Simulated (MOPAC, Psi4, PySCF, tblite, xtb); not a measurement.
Dimer CH2O ··· CH2O2 (SMILES C=O and O=CO), singlet at R = 4.45 Å between the centres of mass, closest contact 2.32 Å (a random orientation, not optimised). Geometry in Å and degrees:

```
O
H 1 0.9719
C 1 1.3438 2 107.72
O 3 1.1968 1 125.19 2 0.02
H 3 1.0973 4 125.24 1 179.98
H 5 2.3247 3 120.59 4 -132.17
C 6 1.1075 5 135.74 3 -19.70
O 7 1.1988 6 122.05 5 175.04
H 7 1.1075 6 115.90 8 179.97
```

Levels of theory: GFN2-xTB (tblite); SAPT0/jun-cc-pVDZ, frozen core (Psi4); PBE0/def2-TZVP, counterpoise-corrected (Psi4); PBE0-D3(BJ)/def2-TZVP, counterpoise-corrected (Psi4); PBE/def2-TZVP, counterpoise-corrected (Psi4); PBE-D3(BJ)/def2-TZVP, counterpoise-corrected (Psi4); HF/aug-cc-pVDZ, counterpoise-corrected (Psi4); MP2/aug-cc-pVDZ = Psi4 with DF-MP2/aug-cc-pVDZ, frozen core, counterpoise-corrected; SCS-MP2/aug-cc-pVDZ = DF-SCS-MP2/aug-cc-pVDZ, frozen core, counterpoise-corrected (Psi4 1.11); PM3, restricted, heats of formation (MOPAC); PM6, restricted, heats of formation (MOPAC); GFN1-xTB (xtb); RKS-B3LYP/6-31G* = restricted B3LYP/6-31G*, spherical d, no counterpoise correction in PySCF; RKS-B3LYP/LANL2DZ = restricted B3LYP/LANL2DZ, no counterpoise correction run with PySCF; RKS-B3LYP/3-21G = restricted B3LYP/3-21G, no counterpoise correction (PySCF); RKS-BP86/6-31G* = PySCF 2.14.0 with restricted BP86/6-31G*, spherical d, no counterpoise correction.

Question: What interaction energy does each level give?

Answer: 
```
method                 E_int / kJ/mol
---------------------  --------------
RKS-B3LYP/3-21G                 -5.40
PBE-D3(BJ)/def2-TZVP            -2.74
RKS-B3LYP/LANL2DZ               -2.60
GFN1-xTB                        -2.40
PBE0-D3(BJ)/def2-TZVP           -1.72
GFN2-xTB                        -0.83
RKS-B3LYP/6-31G*                -0.72
MP2/aug-cc-pVDZ                 -0.12
PM3                              0.02
PBE/def2-TZVP                    0.43
PM6                              0.94
SCS-MP2/aug-cc-pVDZ              1.07
RKS-BP86/6-31G*                  1.14
PBE0/def2-TZVP                   1.28
SAPT0/jun-cc-pVDZ                1.62
HF/aug-cc-pVDZ                   5.69
```
